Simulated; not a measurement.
The curium ion Cm42+, configuration [Kr] 4d10 4f8.

Method: scalar-relativistic Kohn-Sham, exchange-only LDA, spin-polarised, spherical densities, point nucleus; open shells are filled with parallel spins first (spin-orbit coupling, left out, can overturn this in heavy ions); computed with a radial shooting solver on a logarithmic mesh with Libxc functionals.

Energy parts (hartree):
part                   energy
total             -30173.3162
kinetic            36432.4057
electron-nucleus  -73756.7375
Hartree             7570.6972
exchange            -419.6817

Orbitals (lengths in bohr, moments of r in powers of bohr; <r^-3> diverges for s and p1/2):
orbital,occ.,eigenvalue (hartree),<r>,<r^-3>,<1/r>
1s down,1,-4798.451,0.01278,-,133.3
1s up,1,-4798.450,0.01278,-,133.3
2s up,1,-961.8427,0.05365,-,31.41
2s down,1,-961.8206,0.05364,-,31.41
2p up,3,-797.1072,0.05065,57110,25.51
2p down,3,-797.0866,0.05064,57110,25.51
3s up,1,-290.9927,0.1382,-,11.55
3s down,1,-290.6308,0.1381,-,11.57
3p up,3,-245.6634,0.1433,14200,9.917
3p down,3,-245.2775,0.1432,14230,9.928
3d up,5,-209.3454,0.1305,1515,9.153
3d down,5,-209.0377,0.1303,1519,9.163
4s up,1,-116.6859,0.2898,-,5.237
4s down,1,-116.1753,0.2901,-,5.228
4p up,3,-101.2064,0.3101,4214,4.600
4p down,3,-100.7337,0.3106,4194,4.590
4d up,5,-87.08563,0.3142,429.6,4.219
4d down,5,-86.61856,0.3148,426.9,4.208
4f up,7,-73.29310,0.2948,103.6,3.935
4f down,1,-72.75158,0.2956,103.2,3.927

The highest occupied level is 4f down at -1979.7 eV. Summed over all electrons, <r^2> = 3.181 bohr^2, which gives a Langevin (diamagnetic) susceptibility term of -2.52 x 10^-6 cm^3/mol. For comparison, the ionisation energy in NIST's Atomic Spectra Database is 1980 eV (theoretical). In exact Kohn-Sham theory the highest level is minus the ionisation energy, but local and semilocal functionals leave it too shallow, through self-interaction and a potential that decays too fast; potentials with the right tail come closer.

The run behind this took 0.29 s (wall time) on one thread (processor not recorded).
